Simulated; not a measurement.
The aim was a calculation of CHCl$_{2}$ (SMILES Cl[CH]Cl), doublet, geometry from GFN2-xTB with HF/pcseg-1 run with an electronic-structure code.

Input for the program:
Input:
```yaml
crystal:
  periodic: [false, false, false]
  atoms:
    - {symbol: C, position_ang: [0.14277263, -0.00896264, 0.68359394]}
    - {symbol: Cl, position_ang: [-0.04722300, 1.45620990, -0.14607964]}
    - {symbol: Cl, position_ang: [-0.05344861, -1.45182812, -0.18290682]}
    - {symbol: H, position_ang: [0.85478161, -0.02071447, 1.49120632]}
basis:
  gaussian:
    orbitals: pcseg-1.json
hamiltonian:
  xc: hf
total_charge: 1
magnetization: {spin_polarized: true, initial_magnetization: 1}
```
The basis file holds pcseg-1 in the JSON format of the Basis Set Exchange.

Output, abridged:

```
Error: a molecule whose nuclei and cores have a total charge of 41 cannot have a net charge of 1 together with 1 unpaired electrons
```

Problem. Find the mistake and give the fix.

Solution. The charge was typed as 1. The program stops before any SCF cycle: `Error: a molecule whose nuclei and cores have a total charge of 41 cannot have a net charge of 1 together with 1 unpaired electrons`. Mend: total_charge 0.
```diff
   xc: hf
-total_charge: 1
 magnetization: {spin_polarized: true, initial_magnetization: 1}
```
The mended run converges to -957.31206 Eh.
